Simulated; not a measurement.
Ionisation ladder of xenon, from Xe to Xe8+. Each ion is in the ground configuration listed by NIST, and IE = E(next ion) - E(this ion). All-electron calculation, Dirac Kohn-Sham, BLYP, spin-unpolarised, spherical densities, point nucleus; open shells fill j = l - 1/2 first. Program: a radial shooting solver on a logarithmic mesh with Libxc functionals.

Xe: configuration [Xe]; E (hartree) -7450.95200; IE, Delta-SCF (eV) 11.921; -e(HOMO) (eV) 7.671; HOMO 5p3/2; IE, NIST (eV) 12.130; kind exp.; error (eV) -0.208
Xe+: configuration [Kr] 4d10 5s2 5p5; E (hartree) -7450.51390; IE, Delta-SCF (eV) 21.038; -e(HOMO) (eV) 16.336; HOMO 5p3/2; IE, NIST (eV) 20.975; kind semi-emp.; error (eV) +0.063
Xe2+: configuration [Kr] 4d10 5s2 5p4; E (hartree) -7449.74075; IE, Delta-SCF (eV) 30.932; -e(HOMO) (eV) 25.869; HOMO 5p3/2; IE, NIST (eV) 31.05; kind semi-emp.; error (eV) -0.118
Xe3+: configuration [Kr] 4d10 5s2 5p3; E (hartree) -7448.60402; IE, Delta-SCF (eV) 41.469; -e(HOMO) (eV) 36.102; HOMO 5p3/2; IE, NIST (eV) 42.2; kind exp.; error (eV) -0.731
Xe4+: configuration [Kr] 4d10 5s2 5p2; E (hartree) -7447.08005; IE, Delta-SCF (eV) 54.603; -e(HOMO) (eV) 48.798; HOMO 5p1/2; IE, NIST (eV) 54.1; kind semi-emp.; error (eV) +0.503
Xe5+: configuration [Kr] 4d10 5s2 5p1; E (hartree) -7445.07342; IE, Delta-SCF (eV) 66.532; -e(HOMO) (eV) 60.490; HOMO 5p1/2; IE, NIST (eV) 66.70; kind exp.; error (eV) -0.171
Xe6+: configuration [Kr] 4d10 5s2; E (hartree) -7442.62841; IE, Delta-SCF (eV) 93.096; -e(HOMO) (eV) 86.290; HOMO 5s1/2; IE, NIST (eV) 91.6; kind semi-emp.; error (eV) +1.496
Xe7+: configuration [Kr] 4d10 5s1; E (hartree) -7439.20721; IE, Delta-SCF (eV) 107.01; -e(HOMO) (eV) 99.965; HOMO 5s1/2; IE, NIST (eV) 105.98; kind exp.; error (eV) +1.0
Xe8+: configuration [Kr] 4d10; E (hartree) -7435.27483; IE, Delta-SCF (eV) 178.98; -e(HOMO) (eV) 166.69; HOMO 4d5/2; IE, NIST (eV) 179.8; kind exp.; error (eV) -0.9

Reference values: NIST Atomic Spectra Database (exp. = measured, semi-emp. = semi-empirical, theory = theoretical value adopted there). Errors are taken from the NIST values before rounding. The ionisation energy per charge of the ion left behind rises most, in proportion, at Xe8+ ([Kr] 4d10), from 13.376 to 19.886 eV. Against the entries that are not theoretical the mean signed error is -0.1 % and the largest -1.7 %. Spin polarisation and multiplet splitting are left out, so open shells lie too high by an amount that depends on their filling.

Beside tabulated values, note that spin-unpolarised runs miss the spin-polarisation part of the exchange energy of open shells.

Time and hardware: 10 timed runs behind this took 0.1 to 2.7 s of wall time each (median 0.12 s), on one thread (processor not recorded).
